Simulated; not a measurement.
Reaction (cleavage of the Si–Si bond): `FC([SiH3])[SiH2][SiH3]` + NH₃ → `N[SiH2]C(F)[SiH3]` + SiH₄

Calculated with an electronic-structure code (gas phase, PBE0-D4/def2-TZVP geometries, no zero-point term in ΔE). CCSD(T)/CBS adds triple-zeta CCSD(T) − MP2 to the extrapolated MP2 energy (def2 sets, frozen cores). This one scheme is used for every species. Functionals use def2-TZVPP. B3LYP here is the variant with VWN-RPA as its local correlation; programs differ in this. One conformer a species, not always the lowest.

`FC([SiH3])[SiH2][SiH3]`:

Z-matrix (Å, degrees):
```
C
Si 1 1.894
Si 1 1.903 2 115.4
F 1 1.408 2 108.8 3 122.4
H 1 1.098 2 108.5 3 -121.3
H 2 1.485 1 109.8 3 -59.4
H 2 1.485 1 110.0 3 180.0
H 2 1.487 1 108.1 3 60.1
Si 3 2.341 1 111.8 2 63.1
H 3 1.489 1 109.0 2 -175.1
H 3 1.490 1 107.2 2 -57.9
H 9 1.486 3 110.5 1 55.3
H 9 1.487 3 110.6 1 -65.5
H 9 1.488 3 109.1 1 175.1
```

NH₃:

Z-matrix (Å, degrees):
```
N
H 1 1.013
H 1 1.013 2 107.1
H 1 1.013 2 107.1 3 -114.5
```

`N[SiH2]C(F)[SiH3]`:

Cartesian coordinates in Å:
```
N -0.337 -1.547 1.439
Si 0.607 -1.237 0.045
C 0.793 0.587 -0.444
F 1.520 1.252 0.567
Si -0.827 1.518 -0.735
H -1.339 -1.449 1.422
H 0.034 -1.352 2.354
H -0.031 -1.905 -1.121
H 1.973 -1.761 0.298
H 1.390 0.635 -1.366
H -1.684 1.453 0.477
H -0.562 2.942 -1.067
H -1.537 0.865 -1.868
```

SiH₄:

```xyz
5

Si    0.000    0.000    0.000
H    -1.117   -0.402    0.891
H     0.059    1.481   -0.082
H    -0.221   -0.562   -1.356
H     1.280   -0.516    0.548
```

```
             level  ΔE (kJ/mol)  difference from CCSD(T)/CBS
            PBE-D4        -32.1                         17.2
         r2SCAN-D4        -46.3                          3.0
           PBE0-D4        -37.5                         11.8
          B3LYP-D4        -50.0                         -0.7
           ωB97X-V        -50.3                         -1.0
           ωB97M-V        -55.8                         -6.5
            B2PLYP        -56.4                         -7.1
               PBE        -34.9                         14.4
            r2SCAN        -47.2                          2.1
              PBE0        -40.3                          9.0
             B3LYP        -54.7                         -5.4
     HF/def2-TZVPP        -71.4                        -22.1
    MP2/def2-TZVPP        -57.1                         -7.8
SCS-MP2/def2-TZVPP        -60.3                        -11.0
   CCSD/def2-TZVPP        -53.1                         -3.8
CCSD(T)/def2-TZVPP        -50.2                         -0.9
     HF/def2-QZVPP        -72.4                        -23.1
    MP2/def2-QZVPP        -56.9                         -7.6
SCS-MP2/def2-QZVPP        -60.1                        -10.8
      HF/CBS(def2)        -72.5                        -23.2
     MP2/CBS(def2)        -56.2                         -6.9
    CCSD/CBS(def2)        -52.2                         -2.9
       CCSD(T)/CBS        -49.3                            0
```

Largest T1 diagnostic among the species: 0.013.

From PBE to PBE0 (25 % exact exchange), in def2-TZVPP and without D4, ΔE moves by −5.4 kJ/mol. In def2-TZVPP, CCSD(T) changes the Hartree–Fock value by +21.2 kJ/mol (the triples alone add +2.9 kJ/mol) and MP2 changes it by +14.4 kJ/mol.

CCSD(T)/CBS has its own doubt, a few kJ/mol and more with outer-core shells, so smaller differences from it don't rank the levels.

Wall times of runs on species here (4 to 14 atoms): PBE0-D4/def2-TZVPP single point (4 runs), 0.45 to 4.1 s each on 2 to 4 threads, plus one NVIDIA H100 GPU for one of the runs; B97M-V/def2-TZVPP single point (2 runs), 1.2 to 2 s each on 2 threads; wB97X-V/def2-TZVPP single point (4 runs), 1.9 to 10 s each on 2 to 4 threads, plus one NVIDIA H100 GPU for one of the runs; CCSD(T)/def2-TZVPP single point (4 runs), 1 s to 4.6 min each on 2 to 4 threads, plus one NVIDIA H100 GPU for one of the runs; CCSD(T)/def2-QZVPP single point (2 runs), 10 to 12 s each on 2 threads; MP2/def2-QZVPP single point (2 runs), 3.9 to 31 s each on 2 to 4 threads, plus one NVIDIA H100 GPU for one of the runs. They ran on AMD EPYC 7R13 or Arm Neoverse V1 (where recorded). Some hosts and some GPUs were shared, and the program was a development build.
